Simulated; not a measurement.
Ideal-gas functions of H₄InNO, SMILES `[NH2][InH][OH]` at 600 K and 1 bar, from a frequency run at PBE0-D4/def2-TZVP.

Molar mass 148.86 g/mol, point group C1 (symmetry number 1), electronic degeneracy 1, moments of inertia 41.322, 92.45, 133.468 u Å². Harmonic wavenumbers (cm⁻¹, unscaled): 133, 285, 314, 322, 429, 436, 597, 629, 746, 795, 1549, 1870, 3587, 3695, 3905.

Use S(trans) = R[1.5 ln M + 2.5 ln T − 1.1517]; rotational temperatures θ = 24.2544 K / I; S(rot) = R[ln(√π/σ · √(T³/θAθBθC)) + 1.5]; for each mode x = 1.438777 ν̃/T, S = R[x/(eˣ − 1) − ln(1 − e⁻ˣ)] and H = RT x/(eˣ − 1); 1 cm⁻¹ = 0.0119627 kJ/mol; R = 8.31446 J/(mol·K).

By hand: the entropy, in J/(mol·K).

Translation 185.8. Rotation: θ = 0.587, 0.2624, 0.1817 K, giving 111.9. Vibration, mode by mode: 17.85, 11.64, 10.87, 10.67, 8.44, 8.31, 6.01, 5.64, 4.51, 4.10, 0.98, 0.52, 0.01, 0.01, 0.01, in all 89.6. Electronic 0.0. Sum 387.3 J/(mol·K).

By hand: H − E and G − E in kJ/mol, counted from the electronic energy.

Zero-point energy ½ × 19292 × 0.0119627 = 115.4; thermal vibration 28.6; translation, rotation and pV give 4 RT = 20.0. H − E = 164.0 kJ/mol, and G − E = 164.0 − 600 × 387.3/1000 = -68.4 kJ/mol.

Vibration gives 23 % of the entropy, 17.9 J/(mol·K) of it from the mode under 150 cm⁻¹: soft modes count most, and the harmonic formula is weakest for them. The sum counts one conformer and one mirror image; others add a mixing term.

Wall times of runs on this molecule (7 atoms): PBE0-D4/def2-TZVP relaxation, 20 s; PBE0-D4/def2-TZVP vibrational analysis, 55 s. They ran on 2 threads of AMD EPYC 7R13. The hosts were shared, so the times are rough. The program was a development build.
